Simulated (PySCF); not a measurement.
PySCF input (M06-2X/def2-TZVPD):

```python
from pyscf import gto, scf, dft

mol = gto.M(
    atom='''
    Al    0.26089531    0.21329292    0.23677331
    O     1.18655868   -0.44770898   -0.94995563
    F    -1.43156761    0.08987376    0.50239912
    ''',
    basis='def2-tzvpd',
    charge=-1,
    spin=1,
    verbose=4,
)

mf = dft.UKS(mol, xc='m062x').density_fit(auxbasis='def2-universal-jkfit')
mf.grids.level = 4
mf.conv_tol = 1e-9
mf.max_cycle = 100
mf.max_memory = 1500
mf.kernel()
if not mf.converged:
    mf = mf.newton()
    mf.kernel(mf.make_rdm1())
for _ in range(2):
    mo, _, stable, _ = mf.stability(return_status=True)
    if stable:
        break
    mf.kernel(mf.make_rdm1(mo, mf.mo_occ))
mf.analyze()
```

Output:

```
PySCF version 2.14.0

[INPUT] verbose = 4
[INPUT] num. atoms = 3
[INPUT] num. electrons = 31
[INPUT] charge = -1
[INPUT] spin (= nelec alpha-beta = 2S) = 1
[INPUT] symmetry False subgroup None
[INPUT] Mole.unit = angstrom
[INPUT] Symbol           X                Y                Z      unit          X                Y                Z       unit  Magmom
[INPUT]  1 Al     0.260895310000   0.213292920000   0.236773310000 AA    0.493020683084   0.403065203109   0.447436709507 Bohr   0.0
[INPUT]  2 O      1.186558680000  -0.447708980000  -0.949955630000 AA    2.242270935925  -0.846047355708  -1.795155971189 Bohr   0.0
[INPUT]  3 F     -1.431567610000   0.089873760000   0.502399120000 AA   -2.705270711698   0.169836792185   0.949396742022 Bohr   0.0

nuclear repulsion = 82.0515630100308
number of shells = 43
number of NR pGTOs = 179
number of NR cGTOs = 123
basis = def2-tzvpd
ecp = {}

******** <class 'pyscf.df.df_jk.DFUKS'> ********
method = DFUKS
initial guess = minao
damping factor = 0
level_shift factor = 0
DIIS = <class 'pyscf.scf.diis.CDIIS'>
diis_start_cycle = 1
diis_space = 8
diis_damp = 0
SCF conv_tol = 1e-09
SCF conv_tol_grad = None
SCF max_cycles = 100
direct_scf = False
number electrons alpha = 16  beta = 15
XC library pyscf.dft.libxc version 7.1.2
    S. Lehtola, C. Steigemann, M. J. T. Oliveira, and M. A. L. Marques,  SoftwareX 7, 1–5 (2018)
XC functionals = m062x
    Y. Zhao and D. G. Truhlar,  Theor. Chem. Acc. 120, 215 (2008)
    Y. Zhao and D. G. Truhlar,  Theor. Chem. Acc. 120, 215 (2008)
radial grids:
    Treutler-Ahlrichs [JCP 102, 346 (1995); DOI:10.1063/1.469408] (M4) radial grids

becke partition: Becke, JCP 88, 2547 (1988); DOI:10.1063/1.454033
pruning grids: <function nwchem_prune>
grids dens level: 4
symmetrized grids: False
atomic radii adjust function: <function treutler_atomic_radii_adjust>
small_rho_cutoff = 0
Set gradient conv threshold to 3.16228e-05
tot grids = 85792
******** <class 'pyscf.df.df.DF'> ********
auxbasis = def2-universal-jkfit
init E= -417.382873587967
  alpha nocc = 16  HOMO = -0.187213913372119  LUMO = -0.0185313232567808
  beta  nocc = 15  HOMO = -0.458634017179929  LUMO = -0.187213913372112

WARN: HOMO -0.187213913372119 >= LUMO -0.187213913372112

cycle= 1 E= -417.31957977086  delta_E= 0.0633  |g|= 0.815  |ddm|= 1.21
[...]
  beta  nocc = 15  HOMO = -0.107656688590587  LUMO = 0.0528266295144988
  HOMO = -0.0441403465776  LUMO = 0.0528266295145  gap/eV = 2.63861
Extra cycle  E= -417.615368233731  delta_E= -4.4e-11  |g|= 1.08e-05  |ddm|= 2.6e-05
converged SCF energy = -417.615368233731  <S^2> = 0.75467072  2S+1 = 2.0046653
uhf_internal: lowest eigs of H = [0.14771805 0.1566687  0.20330646]
<class 'pyscf.df.df_jk.DFUKS'> wavefunction is stable in the internal stability analysis
**** SCF Summaries ****
Total Energy =                        -417.615368233730919
Nuclear Repulsion Energy =              82.051563010030804
One-electron Energy =                 -751.798596464945604
Two-electron Energy =                  252.131665221183880
Two-electron Coulomb Energy =          290.023043787735503
DFT Exchange-Correlation Energy =      -37.891378566551609
HOMO-LUMO gap [eV] =                     2.638605817633801
**** MO energy ****
                             alpha | beta                alpha | beta
MO #1   energy= -56.6278947696126  | -56.624943038766   occ= 1 | 1
MO #2   energy= -25.0144073584827  | -25.0126723310303  occ= 1 | 1
MO #3   energy= -19.3376578672675  | -19.3350137879111  occ= 1 | 1
MO #4   energy= -4.15966271623464  | -4.15660990434136  occ= 1 | 1
MO #5   energy= -2.66391922026904  | -2.66276154491998  occ= 1 | 1
MO #6   energy= -2.66352599258081  | -2.66009808243375  occ= 1 | 1
MO #7   energy= -2.65968529443797  | -2.65661638580927  occ= 1 | 1
MO #8   energy= -1.08907798370969  | -1.08377969196672  occ= 1 | 1
MO #9   energy= -0.749946994944032 | -0.736816836105724 occ= 1 | 1
MO #10  energy= -0.359315281565181 | -0.3491660417259   occ= 1 | 1
MO #11  energy= -0.308496134838574 | -0.306001065456525 occ= 1 | 1
MO #12  energy= -0.30762315348856  | -0.303810657735717 occ= 1 | 1
MO #13  energy= -0.181823861739197 | -0.151067068145965 occ= 1 | 1
MO #14  energy= -0.118468021685459 | -0.112469580771305 occ= 1 | 1
MO #15  energy= -0.11469547621707  | -0.107656688590587 occ= 1 | 1
MO #16  energy= -0.0441403465775849 | 0.0528266295144988 occ= 1 | 0
MO #17  energy= 0.175944505857436  | 0.119591768747044  occ= 0 | 0
MO #18  energy= 0.177128079555233  | 0.141139152661345  occ= 0 | 0
MO #19  energy= 0.195603125096748  | 0.150196243417925  occ= 0 | 0
MO #20  energy= 0.205808669272653  | 0.185023305705102  occ= 0 | 0
MO #21  energy= 0.221237076866896  | 0.191753147933255  occ= 0 | 0
MO #22  energy= 0.228454985346069  | 0.197051229964572  occ= 0 | 0
MO #23  energy= 0.240168837920357  | 0.202105827283308  occ= 0 | 0
MO #24  energy= 0.257225154711494  | 0.228402413834061  occ= 0 | 0
MO #25  energy= 0.258828139667021  | 0.229209304133461  occ= 0 | 0
MO #26  energy= 0.279480602218286  | 0.268862601827529  occ= 0 | 0
MO #27  energy= 0.305720762337226  | 0.28073559451283   occ= 0 | 0
MO #28  energy= 0.306652441553569  | 0.290861672717627  occ= 0 | 0
MO #29  energy= 0.331123219773362  | 0.305673974504827  occ= 0 | 0
MO #30  energy= 0.338224660743607  | 0.308306624697842  occ= 0 | 0
MO #31  energy= 0.347270424136104  | 0.319719881816529  occ= 0 | 0
MO #32  energy= 0.437839532850398  | 0.405228956579798  occ= 0 | 0
MO #33  energy= 0.439387876812219  | 0.407825898587152  occ= 0 | 0
MO #34  energy= 0.450871343759582  | 0.420658705435295  occ= 0 | 0
MO #35  energy= 0.469457345963016  | 0.437053531000438  occ= 0 | 0
MO #36  energy= 0.474120328198862  | 0.455497532774223  occ= 0 | 0
MO #37  energy= 0.492416760741121  | 0.476265399437863  occ= 0 | 0
MO #38  energy= 0.503927450994472  | 0.476356952829867  occ= 0 | 0
MO #39  energy= 0.519181708386385  | 0.479455779183486  occ= 0 | 0
MO #40  energy= 0.543056703802759  | 0.503307807280634  occ= 0 | 0
MO #41  energy= 0.619289456429172  | 0.601097428628734  occ= 0 | 0
MO #42  energy= 0.677125426595112  | 0.660053912337029  occ= 0 | 0
MO #43  energy= 0.687691243103071  | 0.672166452547641  occ= 0 | 0
MO #44  energy= 0.702888409825511  | 0.674203083983389  occ= 0 | 0
MO #45  energy= 0.733185635433004  | 0.715151881930241  occ= 0 | 0
MO #46  energy= 0.734194456001725  | 0.726273970748345  occ= 0 | 0
MO #47  energy= 0.752476226195618  | 0.732994765977869  occ= 0 | 0
MO #48  energy= 0.777913966924793  | 0.764518105560034  occ= 0 | 0
MO #49  energy= 0.813030058352736  | 0.788564609853585  occ= 0 | 0
MO #50  energy= 0.823095655409847  | 0.817388931683089  occ= 0 | 0
MO #51  energy= 0.851575891416211  | 0.831947933273133  occ= 0 | 0
MO #52  energy= 0.903524902483877  | 0.890248425614341  occ= 0 | 0
MO #53  energy= 0.964710907502888  | 0.937531437068381  occ= 0 | 0
MO #54  energy= 0.99556331360746   | 0.971587398509775  occ= 0 | 0
MO #55  energy= 1.01101971848869   | 0.989561605776152  occ= 0 | 0
MO #56  energy= 1.01621253630566   | 1.0014607425889    occ= 0 | 0
MO #57  energy= 1.03663169233315   | 1.01571757680479   occ= 0 | 0
MO #58  energy= 1.03901403852592   | 1.02110769059107   occ= 0 | 0
MO #59  energy= 1.04549215922451   | 1.03605987959869   occ= 0 | 0
MO #60  energy= 1.08160066347596   | 1.06590159046894   occ= 0 | 0
MO #61  energy= 1.08802418268473   | 1.08981486989937   occ= 0 | 0
MO #62  energy= 1.12049925403874   | 1.10622382774898   occ= 0 | 0
MO #63  energy= 1.14337044072078   | 1.13655537096361   occ= 0 | 0
MO #64  energy= 1.22372599608931   | 1.2088519737288    occ= 0 | 0
MO #65  energy= 1.24600383767562   | 1.2223660863118    occ= 0 | 0
MO #66  energy= 1.27723556388807   | 1.27104875106214   occ= 0 | 0
MO #67  energy= 1.33162966489034   | 1.32248788929192   occ= 0 | 0
MO #68  energy= 1.36155148684128   | 1.34306075709325   occ= 0 | 0
MO #69  energy= 1.39922704862381   | 1.39393995697859   occ= 0 | 0
MO #70  energy= 1.43882441817602   | 1.39650566137837   occ= 0 | 0
MO #71  energy= 1.50093282781199   | 1.49555729124942   occ= 0 | 0
MO #72  energy= 1.67724015318665   | 1.66779625269069   occ= 0 | 0
MO #73  energy= 2.08047855941412   | 2.07923780369022   occ= 0 | 0
MO #74  energy= 2.0903441911229    | 2.08980842474735   occ= 0 | 0
MO #75  energy= 2.24163542691789   | 2.24308218558811   occ= 0 | 0
MO #76  energy= 2.3048015573118    | 2.29822031565208   occ= 0 | 0
MO #77  energy= 2.30961615519776   | 2.31367012660863   occ= 0 | 0
MO #78  energy= 2.34119963611051   | 2.35107214587742   occ= 0 | 0
MO #79  energy= 2.52382199603223   | 2.52330780338725   occ= 0 | 0
MO #80  energy= 2.53009859815277   | 2.52842128691713   occ= 0 | 0
MO #81  energy= 2.53641204724511   | 2.54676307794812   occ= 0 | 0
MO #82  energy= 2.60966095029507   | 2.61391201714011   occ= 0 | 0
MO #83  energy= 2.6294480668534    | 2.63496160253815   occ= 0 | 0
MO #84  energy= 2.77530342069031   | 2.7817519595521    occ= 0 | 0
MO #85  energy= 2.90946320694845   | 2.91432275887225   occ= 0 | 0
MO #86  energy= 3.09968534493535   | 3.09726752209577   occ= 0 | 0
MO #87  energy= 3.21115088908942   | 3.20904024621763   occ= 0 | 0
MO #88  energy= 3.38952155596737   | 3.39196089232673   occ= 0 | 0
MO #89  energy= 3.67651508125013   | 3.67482129389903   occ= 0 | 0
MO #90  energy= 3.72411218878972   | 3.72087007038864   occ= 0 | 0
MO #91  energy= 3.86779586073108   | 3.86533639049468   occ= 0 | 0
MO #92  energy= 4.01610747584416   | 4.02155896657816   occ= 0 | 0
MO #93  energy= 4.39494981850642   | 4.39681951942483   occ= 0 | 0
MO #94  energy= 5.46863736562351   | 5.46615228396076   occ= 0 | 0
MO #95  energy= 5.46865112664257   | 5.46616350807149   occ= 0 | 0
MO #96  energy= 5.50038856392804   | 5.49514092816663   occ= 0 | 0
MO #97  energy= 5.50858032013677   | 5.50307019014555   occ= 0 | 0
MO #98  energy= 5.54353009956628   | 5.53791858487587   occ= 0 | 0
MO #99  energy= 5.56127446327628   | 5.5565790993483    occ= 0 | 0
MO #100 energy= 5.60983651881176   | 5.60789642075219   occ= 0 | 0
MO #101 energy= 6.68477685004394   | 6.68518552658208   occ= 0 | 0
MO #102 energy= 6.68819342917603   | 6.68944116122214   occ= 0 | 0
MO #103 energy= 6.81297473378555   | 6.81810588407196   occ= 0 | 0
MO #104 energy= 6.86321144223422   | 6.87135084234379   occ= 0 | 0
[...]
```
